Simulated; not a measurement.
Reaction (ligand exchange at a B–S bond): `OBS[SiH3]` + `C=CS` → `C=CSBO` + `[SiH3]S`

Calculated with an electronic-structure code (gas phase, PBE0-D4/def2-TZVP geometries, no zero-point term in ΔE). CBS: MP2 limit from def2 TZ/QZ plus the TZ coupled-cluster correction, frozen cores. This one scheme is used for every species. Functionals use def2-TZVPP. B3LYP here is the variant with VWN-RPA as its local correlation; programs differ in this. One conformer a species, not always the lowest.

`OBS[SiH3]`:

Cartesian coordinates in Å:
```
O 0.993 -0.372 -1.626
B -0.335 -0.578 -1.571
S -1.433 -0.336 -0.132
Si -0.166 0.453 1.396
H 1.392 -0.087 -0.796
H -0.886 -0.972 -2.553
H -0.343 1.919 1.533
H 1.267 0.189 1.071
H -0.488 -0.217 2.678
```

`C=CS`:

Z-matrix (Å, degrees):
```
C
C 1 1.327
H 1 1.082 2 120.2
H 1 1.084 2 122.3 3 -180.0
S 2 1.751 1 123.6 3 179.8
H 2 1.084 1 120.9 3 -0.0
H 5 1.340 2 96.7 1 179.1
```

`C=CSBO`:

Cartesian coordinates in Å:
```
C -0.953 0.069 1.350
C -1.316 0.653 0.216
S -0.497 0.725 -1.338
B 1.063 -0.160 -1.266
O 1.539 -0.792 -0.167
H -1.609 0.142 2.211
H -0.029 -0.479 1.459
H -2.257 1.193 0.159
H 1.667 -0.144 -2.301
H 2.390 -1.208 -0.323
```

`[SiH3]S`:

Cartesian coordinates in Å:
```
Si -0.174 0.292 -0.403
S -0.122 -1.368 0.941
H -0.420 1.570 0.313
H -1.301 0.003 -1.322
H 1.090 0.412 -1.174
H 0.927 -0.909 1.645
```

Is it downhill or uphill in electronic energy at CCSD(T)/CBS, and by how much? (An estimate is asked.)

The program gave: Nearly level: ΔE = -0.01 eV.

What do these levels give: PBE-D4, B3LYP-D4, ωB97X-V, ωB97M-V, r2SCAN, HF/def2-TZVPP, SCS-MP2/def2-TZVPP, CCSD(T)/def2-TZVPP, HF/def2-QZVPP, SCS-MP2/def2-QZVPP, HF/CBS(def2), CCSD/CBS(def2)? (Estimate.)

Computed: PBE-D4 0.03, B3LYP-D4 -0.01, ωB97X-V -0.01, ωB97M-V 0.00, r2SCAN 0.02, HF/def2-TZVPP -0.05, SCS-MP2/def2-TZVPP -0.02, CCSD(T)/def2-TZVPP -0.01, HF/def2-QZVPP -0.05, SCS-MP2/def2-QZVPP -0.01, HF/CBS(def2) -0.05, CCSD/CBS(def2) -0.02 eV.

Largest T1 diagnostic among the species: 0.014.

In def2-TZVPP, CCSD(T) changes the Hartree–Fock value by +0.04 eV (the triples alone add +0.01 eV) and MP2 changes it by +0.04 eV.

Wall-clock times of runs on species here (6 to 10 atoms): PBE-D4/def2-TZVPP single point (4 runs), 0.7 to 2.9 s each on 2 to 4 threads; B3LYP-D4/def2-TZVPP single point (4 runs), 0.9 to 5 s each on 2 to 4 threads; wB97X-V/def2-TZVPP single point (4 runs), 1.9 to 9 s each on 2 to 4 threads; PBE0-D4/def2-TZVP relaxation (4 runs), 4.5 to 30 s each on 2 to 4 threads; PBE0-D4/def2-TZVP vibrational analysis (3 runs), 20 s to 1.9 min each on 2 to 4 threads; CCSD(T)/def2-QZVPP single point, 5.6 min on 4 threads. They ran on various Arm Neoverse and Intel Xeon processors (where recorded). Some hosts were shared with other jobs. The program was a development build.
